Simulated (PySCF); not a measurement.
Species: C3H9GaO3.
SMILES: `[Ga]([O]C)([O]C)[O]C`

Torsions of this conformer, `[CH3:1][O:2][Ga:3]([O:4][CH3:5])[O:6][CH3:7]`: C1–O2–Ga3–O4 180°, O2–Ga3–O4–C5 0°, O2–Ga3–O6–C7 179°.

The closed-shell ground state was solved at several levels (PySCF, density fitting, gas phase). Geometry: PBE0-D3(BJ)/def2-SVP, one conformer, isolated molecule. The calculation is non-relativistic and has no spin–orbit coupling, an omission that weighs most on gallium.

```json
{"level": "B3LYP/pcJ-1 (pcSseg-1 on Ga)", "basis functions": "293", "HOMO (eV)": "-7.50", "LUMO (eV)": "-0.90", "gap (eV)": "6.60", "dipole (D)": "0.03"}
{"level": "B3LYP/def2-SVPD", "basis functions": "239", "HOMO (eV)": "-7.66", "LUMO (eV)": "-1.20", "gap (eV)": "6.46", "dipole (D)": "0.03"}
{"level": "wB97X-D/pcSseg-1", "basis functions": "188", "HOMO (eV)": "-9.68", "LUMO (eV)": "1.18", "gap (eV)": "10.86", "dipole (D)": "0.03"}
```

(1) What might PBE0/pcSseg-1 (188 basis functions) give for the same quantities?

(2) Over all these levels, which gives the widest orbital gap and which the narrowest?

(3) How far do the dipole and the HOMO energy spread over the levels?

## Answers

(1) HOMO -7.76 eV, LUMO -0.60 eV, gap 7.16 eV, dipole 0.03 D.

(2) wB97X-D/pcSseg-1 (range-separated hybrid) has the widest, 10.86 eV, and B3LYP/def2-SVPD (global hybrid, 20 % exact exchange) the narrowest, 6.46 eV. Functional and basis both differ between the two, so the spread mixes both effects.

(3) The dipole runs from 0.03 to 0.03 D (mean 0.03 D) and the HOMO from -9.68 to -7.50 eV.

Time and hardware: 4 timed runs behind this (inputs of 16 atoms) took 26 s to 3.7 min of wall time each, on one thread (processor not recorded). Of these: PBE0/pcSseg-1 NMR shielding, 26 s; wB97X-D/pcSseg-1 NMR shielding, 32 s; TDDFT B3LYP/def2-SVPD, 3.7 min. This isn't a like-for-like benchmark.
